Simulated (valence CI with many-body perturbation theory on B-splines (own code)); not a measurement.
# Hyperfine factors and g values of Og113+

Calculated by configuration interaction combined with many-body perturbation theory (CI+MBPT): three valence electrons over a frozen Dirac-Fock core [He], a basis of 11 s, 11 p, 9 d, 7 f, 5 g, 2 h, 1 i functions for each j, with the one-electron correlation potential Σ1, the two-electron term Σ2, the three-electron term Σ3, Breit, model QED; selected CI, second order for the rest (own B-spline code, finite nucleus).

No measured spectrum was set against this ion. As an estimate, large intervals hold to a few tenths of a per cent, small ones and those within an open d or f shell to about a per cent. The start configuration was taken from a lighter ion of the sequence.

A/g_I is the dipole constant over the nuclear g factor μ/I (μ in nuclear magnetons, uniformly magnetised nucleus), B/Q the quadrupole constant per barn. Both hold the static response of the core; the bare values leave it out. Large factors of s and p1/2 electrons are usually good to 5 to 10 %; those of open d and f shells near neutrality can be off by tens of per cent, and small factors of p3/2, d and f electrons come from cancelling terms and can be off by a factor of two or in sign, in half-filled shells by more. B is blank for J = 1/2, where it vanishes, and for nearly pure S terms. Energies count from the lowest level.

Levels are named by their leading jj configuration (3d3/2^4 stands for four electrons in 3d with j = 3/2), which in mixed levels can hold well under half, so a name can repeat and another be missing. Letters in brackets count levels of one name in rising energy.

| Level | E (Ry) | g | A/g_I (MHz) | A/g_I bare | B/Q (MHz/b) | B/Q bare |
| --- | --- | --- | --- | --- | --- | --- |
| (2s^2 2p1/2) J=1/2 | 0.0 | 0.499 | 1.86e+08 | 1.86e+08 |  |  |
| (2s 2p1/2^2) J=1/2 | 29.2 | 1.855 | 4.00e+08 | 3.96e+08 |  |  |
| (2s^2 2p3/2) J=3/2 | 1142.7 | 1.236 | 4100000 | 4170000 | 9320000 | 9330000 |
| (2s 2p1/2 2p3/2) J=3/2 [a] | 1155.3 | 1.551 | 7.86e+07 | 7.77e+07 | 7090000 | 7090000 |
| (2s 2p1/2 2p3/2) J=5/2 | 1157.2 | 1.212 | 1.20e+08 | 1.20e+08 | 8850000 | 8870000 |
| (2s 2p1/2 2p3/2) J=3/2 [b] | 1170.0 | 0.903 | 6890000 | 7470000 | 4390000 | 4400000 |
| (2s 2p1/2 2p3/2) J=1/2 | 1170.6 | 1.274 | -1.90e+08 | -1.88e+08 |  |  |
| (2p1/2^2 2p3/2) J=3/2 | 1199.2 | 1.238 | 3870000 | 4080000 | 9150000 | 9160000 |
| (2s 2p3/2^2) J=5/2 | 2302.3 | 1.355 | 8.42e+07 | 8.35e+07 | 431000 | 432000 |
| (2s 2p3/2^2) J=1/2 | 2319.0 | 1.835 | 4.05e+08 | 4.01e+08 |  |  |
| (2s 2p3/2^2) J=3/2 | 2319.3 | 1.114 | -7.61e+07 | -7.52e+07 | -348000 | -348000 |
| (2p1/2 2p3/2^2) J=3/2 | 2332.9 | 1.383 | -3.30e+07 | -3.26e+07 | 179000 | 179000 |
| (2p1/2 2p3/2^2) J=5/2 | 2333.3 | 1.088 | 4.07e+07 | 4.08e+07 | -14000 | -14000 |
| (2p1/2 2p3/2^2) J=1/2 | 2343.1 | 0.499 | 1.88e+08 | 1.88e+08 |  |  |
| (2s^2 3s) J=1/2 | 2693.3 | 1.932 | 1.21e+08 | 1.20e+08 |  |  |
| (2s^2 3p1/2) J=1/2 | 2700.7 | 0.689 | 5.90e+07 | 5.90e+07 |  |  |
| (2s 2p1/2 3s) J=1/2 [a] | 2705.0 | 2.251 | 2.65e+08 | 2.63e+08 |  |  |
| (2s 2p1/2 3s) J=3/2 | 2706.5 | 1.428 | 2.36e+08 | 2.34e+08 | -308000 | -308000 |
| (2s 2p1/2 3p1/2) J=1/2 [a] | 2710.1 | 0.164 | 1.69e+07 | 1.79e+07 |  |  |
| (2s 2p1/2 3p1/2) J=3/2 | 2711.5 | 0.981 | 2.16e+08 | 2.15e+08 | -278000 | -278000 |
| (2s 2p1/2 3s) J=1/2 [b] | 2714.6 | 0.512 | 2.04e+08 | 2.03e+08 |  |  |
| (2s 2p1/2 3p1/2) J=1/2 [b] | 2723.1 | 1.805 | 4.07e+08 | 4.03e+08 |  |  |
| (2p1/2^2 3s) J=1/2 | 2741.1 | 1.937 | 1.20e+08 | 1.19e+08 |  |  |
| (2p1/2^2 3p1/2) J=1/2 | 2744.9 | 0.599 | 5.97e+07 | 5.96e+07 |  |  |
| (2s^2 3p3/2) J=3/2 | 3039.0 | 1.290 | 1380000 | 1410000 | 3230000 | 3240000 |
| (2s^2 3d3/2) J=3/2 | 3045.6 | 0.763 | 837000 | 860000 | 677000 | 679000 |
| (2s 2p1/2 3p3/2) J=3/2 [a] | 3050.2 | 1.425 | 2.70e+07 | 2.66e+07 | 3100000 | 3100000 |
| (2s 2p1/2 3p3/2) J=5/2 | 3052.0 | 1.243 | 1.19e+08 | 1.18e+08 | 2910000 | 2920000 |
| (2s 2p1/2 3p3/2) J=3/2 [b] | 3053.5 | 1.116 | 5.42e+07 | 5.41e+07 | 958000 | 959000 |
| (2s 2p1/2 3p3/2) J=1/2 | 3053.8 | 1.368 | -1.95e+08 | -1.94e+08 |  |  |
| (2s 2p1/2 3d3/2) J=3/2 [a] | 3056.1 | 0.592 | -2.14e+07 | -2.10e+07 | 612000 | 614000 |
| (2s 2p1/2 3d3/2) J=5/2 | 3058.0 | 0.924 | 1.19e+08 | 1.18e+08 | 359000 | 361000 |
| (2s 2p1/2 3d3/2) J=3/2 [b] | 3059.4 | 1.034 | 1.01e+08 | 1.00e+08 | 363000 | 364000 |
| (2s 2p1/2 3d3/2) J=1/2 | 3060.0 | 0.477 | -1.96e+08 | -1.95e+08 |  |  |
| (2p1/2^2 3p3/2) J=3/2 | 3084.0 | 1.289 | 1500000 | 1560000 | 3180000 | 3180000 |
| (2p1/2^2 3d3/2) J=3/2 | 3089.2 | 0.755 | 733000 | 731000 | 614000 | 616000 |
| (2s^2 3d5/2) J=5/2 | 3110.0 | 1.160 | 251000 | 251000 | 571000 | 573000 |
| (2s 2p1/2 3d5/2) J=5/2 [a] | 3120.2 | 1.289 | 2.37e+07 | 2.33e+07 | 564000 | 566000 |
| (2s 2p1/2 3d5/2) J=7/2 | 3122.2 | 1.164 | 8.48e+07 | 8.42e+07 | 270000 | 272000 |
| (2s 2p1/2 3d5/2) J=5/2 [b] | 3123.6 | 1.032 | 1.07e+07 | 1.08e+07 | 642000 | 644000 |

Run time: the run behind this needed 1.8 min (wall time) on one thread of Arm Neoverse V1. The host was shared with other jobs.
